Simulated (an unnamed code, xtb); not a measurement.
One start relaxed at several levels (xtb for GFN2-xTB, else the unnamed code in def2-TZVP; correlated levels with the program's default frozen cores; the unnamed code runs restricted): CH4F2Si, drawn as FC[SiH2]F.

```xyz
8

Si     0.1310    -0.6006     0.6465
C     -0.0526     0.6269    -0.7478
F     -0.8470     1.6788    -0.3343
F     -1.3881    -1.1881     1.0829
H      0.9803    -1.7170     0.2057
H      0.7521     0.0617     1.8031
H     -0.5234     0.1281    -1.6197
H      0.9476     1.0101    -1.0364
```
Charge 0, spin multiplicity 1.

MP2 started from a stationary point reached with PBE0/def2-TZVP. Bonds are judged by distance (1.2 times the sum of covalent radii, 1.32 for bridging hydrogen, 1.5 where pieces are held stiffly; atoms across a flat four-ring of two O, N, S or halogen bridges, and doubly bridged s-block atoms, are not joined).

```
level     first stationary point  lowering from it (kcal/mol)  final structure  point group  C–F bonds (Å)  C–Si bonds (Å)  F–Si bonds (Å)  lowest mode (cm⁻¹)  rough cost (core-s, shared machine)
--------  ----------------------  ---------------------------  ---------------  -----------  -------------  --------------  --------------  ------------------  -----------------------------------
GFN2-xTB                 minimum                          0.0       same bonds           C1          1.382           1.915           1.608                  41                                    -
PBE                      minimum                          0.0       same bonds           C1          1.409           1.893           1.618                  88                                  100
PBE0                     minimum                          0.0       same bonds           C1          1.389           1.882           1.599                  91                                  200
MP2                      minimum                          0.0       same bonds           C1          1.400           1.882           1.601                  93       600 (from a pre-relaxed start)
```

GFN2-xTB: Another start of this set ends 44.6 kcal/mol lower at this level (C[SiH](F)F; Cs).
PBE: Another start of this set ends 63.1 kcal/mol lower at this level (C[SiH](F)F; Cs).
PBE0: Another start of this set ends 65.0 kcal/mol lower at this level (C[SiH](F)F; Cs).
MP2: Another start of this set ends 70.2 kcal/mol lower at this level (C[SiH](F)F; Cs).
